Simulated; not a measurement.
`C[AsH]C[SiH3]` → `C[AsH][SiH3]` + `[CH2]` (triplet) at 298.15 K and 1 bar (formal loss of a carbene).

Program: an electronic-structure code. Geometries: PBE0-D4/def2-TZVP. ΔE: electronic, gas phase. CBS: MP2 limit from def2 TZ/QZ plus the TZ coupled-cluster correction, frozen cores. This one scheme is used for every species. Triplets are unrestricted, without spin–orbit coupling. For As outer-core shells are correlated without core-valence functions, which leaves a few kJ/mol of doubt a bond. Scalar relativity is left out up to krypton. One conformer a species, not always the lowest.

```tsv
species	CCSD(T)/CBS energy (Eh)	H − E (kJ/mol)	S (J/(mol·K))
`C[AsH]C[SiH3]`	-2605.60300	277.7	369.4
`C[AsH][SiH3]`	-2566.34647	202.9	332.3
`[CH2]` (triplet)	-39.09499	55.4	195.3
```

H − E and S are ideal-gas, rigid-rotor, harmonic terms from PBE0-D4/def2-TZVP, for one conformer and one mirror image of each species, with the whole ground term of open shells counted as degenerate. 1 Eh = 2625.50 kJ/mol, R = 8.31446 J/(mol·K).

Problem. By hand: ΔE, ΔH, ΔS and ΔG.

Solution. ΔE = (-2566.34647) + (-39.09499) − (-2605.60300) = 0.16154 Eh = 424.1 kJ/mol. Δ(H − E) = 202.9 + 55.4 − 277.7 = -19.4, so ΔH = 404.7 kJ/mol. ΔS = 332.3 + 195.3 − 369.4 = 158.2 J/(mol·K). ΔG = 404.7 − 298.15 × (158.2)/1000 = 357.5 kJ/mol.

Problem. By hand: the equilibrium constant, and the temperature at which ΔG would vanish if ΔH and ΔS stayed fixed.

Solution. log₁₀ K = −ΔG/(RT ln 10) = -62.6. ΔG = 0 at ΔH/ΔS = 2558 K, far beyond where these terms or the molecules hold.

The number of gas molecules changes by +1, which sets the sign of ΔS. A doubt of 5 kJ/mol in ΔE shifts log₁₀ K by 0.9 here. Other conformers and mirror images would add mixing entropy, several J/(mol·K) or more a flexible species. Modes under 60 cm⁻¹, often nearly free rotors, make the harmonic entropy too high. A triplet takes part, so the spin changes. These are equilibria of isolated gas molecules and say nothing of rates. Largest T1 diagnostic: 0.011 (customary marks: 0.02 for closed shells, 0.045 for open ones).

Wall-clock times of runs on species here (3 to 13 atoms): PBE0-D4/def2-TZVP relaxation (3 runs), 2.4 to 64 s each; PBE0-D4/def2-TZVP vibrational analysis (3 runs), 1.9 s to 3.7 min each. They ran on 2 to 4 threads of various AMD EPYC and Arm Neoverse processors. The hosts were shared with other jobs. The program was a development build.
